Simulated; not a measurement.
A set of 12 reactions (group exchange), with CCSD(T)/CBS values in kJ/mol:

```json
{"reaction": "`C#C[SiH2]C=O` + `CC[O][GeH3]` → `C#C[SiH2][GeH3]` + `CCOC=O`", "ΔE": "-65.0"}
{"reaction": "`[CH3][AlH][SnH3]` + `C=[CH][AlH2]` → `C=[C]([AlH2])[SnH3]` + `[CH3][AlH2]`", "ΔE": "58.3"}
{"reaction": "`OB(F)[SiH2]S` + `CCCF` → `CCC[SiH2]S` + `OB(F)F`", "ΔE": "-236.9"}
{"reaction": "`[F][SnH2][CH2]Cl` + `C=C(C)O` → `C/C(O)=C/CCl` + `[F][SnH3]`", "ΔE": "16.8"}
{"reaction": "`C=CCC#N` + CH₃SH → `C=CCCS` + `C#N`", "ΔE": "26.1"}
{"reaction": "`BC[SiH2]F` + `C=C(F)[SiH3]` → `B/C=C(\\F)[SiH3]` + `C[SiH2]F`", "ΔE": "-10.7"}
{"reaction": "`OC[SiH](O)[SiH3]` + `O=CC(F)S` → `O=C[SiH](O)CO` + `FC([SiH3])S`", "ΔE": "-2.2"}
{"reaction": "`O[SiH]([SiH3])[GeH3]` + `[BH2][GaH2]` → `[SiH3][BH][GaH2]` + `O[SiH2][GeH3]`", "ΔE": "5.1"}
{"reaction": "`[OH][Sn][Cl]` + `CC(C)CCC(C)C` → `C[CH](C)[Sn][Cl]` + `CC(C)CCO`", "ΔE": "154.2"}
{"reaction": "`CNB[SiH3]` + `C=NC=O` → `O=C/N=C\\[SiH3]` + `BNC`", "ΔE": "-2.7"}
{"reaction": "`CO[SiH](O)C=O` + `CC(O)N[SiH3]` → `CO[SiH](O)[SiH3]` + `CC(O)NC=O`", "ΔE": "2.0"}
{"reaction": "`[SiH3][SiH2][SiH2][SiH2][GeH3]` + `C[CH2][GeH2][Cl]` → `C[CH2][GeH]([SiH3])[Cl]` + `[SiH3][SiH2][SiH2][GeH3]`", "ΔE": "-8.0"}
```

Gas-phase electronic energies from the program, PBE0-D4/def2-TZVP geometries. CCSD(T)/CBS adds triple-zeta CCSD(T) − MP2 to the extrapolated MP2 energy (def2 sets, frozen cores). This one scheme is used for every species. Double bonds are as drawn, so ΔE can hold a change between cis and trans. Functionals use def2-TZVPP. def2 core potentials past Kr. For Ga, Ge, Sn outer-core shells are correlated without core-valence functions, which leaves a few kJ/mol of doubt a bond. Scalar relativity is left out up to krypton. Each species was taken in one conformer, which may not be the lowest.

Q: Give the mean, mean absolute and largest difference (level minus CCSD(T)/CBS, kJ/mol) for: PBE-D4, r2SCAN-D4, PBE0-D4, ωB97X-V, ωB97M-V, B2PLYP, PBE, r2SCAN, HF/def2-TZVPP, MP2/def2-TZVPP, SCS-MP2/def2-TZVPP, HF/CBS(def2), MP2/CBS(def2), CCSD/CBS(def2). (Estimate.)

A: The calculation gave: 
```tsv
level	mean	mean absolute	largest
PBE-D4	-1.0	11.5	-33.4
r2SCAN-D4	-1.5	7.2	-22.5
PBE0-D4	-1.3	10.2	-27.1
ωB97X-V	0.1	4.9	13.9
ωB97M-V	-1.2	2.6	-5.8
B2PLYP	-0.3	3.3	10.0
PBE	0.3	12.2	-34.3
r2SCAN	-1.3	7.4	-22.7
HF/def2-TZVPP	0.8	5.6	20.2
MP2/def2-TZVPP	-2.7	2.9	-14.2
SCS-MP2/def2-TZVPP	-1.1	3.9	8.8
HF/CBS(def2)	1.1	5.7	20.5
MP2/CBS(def2)	-1.6	3.7	-14.2
CCSD/CBS(def2)	0.7	1.4	2.8
```

The largest T1 diagnostic in the set is 0.017, for `O=C/N=C\[SiH3]` (customary mark 0.02).

CCSD(T)/CBS is a level of theory with its own doubt, and the functionals carry their triple-zeta basis error, so these figures describe this set and don't rank the functionals.

Wall-clock times of runs on species here (3 to 26 atoms): PBE-D4/def2-TZVPP single point (48 runs), 0.35 to 15 s each on 2 to 8 threads, plus one NVIDIA H100 GPU for 5 of the runs; B97M-V/def2-TZVPP single point (34 runs), 0.85 to 25 s each on 2 to 8 threads, plus one NVIDIA H100 GPU for 3 of the runs; wB97M-V/def2-TZVPP single point (48 runs), 0.95 to 36 s each on 2 to 8 threads, plus one NVIDIA H100 GPU for 5 of the runs; PBE0-D4/def2-TZVP vibrational analysis (30 runs), 3.6 s to 4.1 min each on 2 to 8 threads. They ran on various AMD EPYC, Arm Neoverse and Intel Xeon processors (where recorded). Some hosts and some GPUs were shared, so the times are rough. The program was a development build.
